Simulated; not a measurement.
Reaction (redistribution): `[CH3][Zn][SiH2]N` + `FB[SeH]` → `N[SiH2][SeH]` + `[CH3][Zn][BH]F`

Calculated with an electronic-structure code (gas phase, PBE0-D4/def2-TZVP geometries, no zero-point term in ΔE). CCSD(T)/CBS is the MP2 limit (def2-TZVPP, def2-QZVPP) plus CCSD(T) − MP2 in def2-TZVPP, frozen cores. Functionals use def2-TZVPP. HSE06 is defined as in plane-wave codes. For Se outer-core shells are correlated without core-valence functions, which leaves a few kJ/mol of doubt a bond. Scalar relativity is left out up to krypton. Each species was taken in one conformer, which may not be the lowest.

| level | ΔE (kJ/mol) | difference from CCSD(T)/CBS |
| --- | --- | --- |
| PBE0-D4 | 47.4 | 4.9 |
| ωB97M-V | 40.5 | -2.0 |
| B2PLYP | 43.8 | 1.3 |
| r2SCANh | 47.2 | 4.7 |
| HSE06 | 47.9 | 5.4 |
| CAM-B3LYP | 42.2 | -0.3 |
| LC-ωPBE | 41.3 | -1.2 |
| CCSD(T)/def2-TZVPP | 44.7 | 2.2 |
| HF/def2-QZVPP | 37.6 | -4.9 |
| MP2/def2-QZVPP | 41.8 | -0.7 |
| CCSD(T)/CBS | 42.5 | 0 |

Largest T1 diagnostic among the species: 0.014.

At CCSD(T), def2-SVP lies +9.5 kJ/mol from the extrapolated value and def2-TZVPP +2.2 kJ/mol. Leaving LDA and LC-ωPBE aside and taking each functional with its dispersion term where it has one, the values, not all of them listed here, spread over 11.8 kJ/mol, from ωB97M-V to B97M-V. LDA lies +3.0 kJ/mol from PBE without D4.

CCSD(T)/CBS has its own doubt, a few kJ/mol and more with outer-core shells, so smaller differences from it don't rank the levels.

Wall times of runs on species here (5 to 11 atoms): PBE0-D4/def2-TZVPP single point (4 runs), 1.4 to 3.6 s each; PBE0-D4/def2-TZVP vibrational analysis (4 runs), 41 s to 2.3 min each. They ran on 2 to 4 threads of various Arm Neoverse and Intel Xeon processors (where recorded). Some hosts were shared, and the program was a development build.
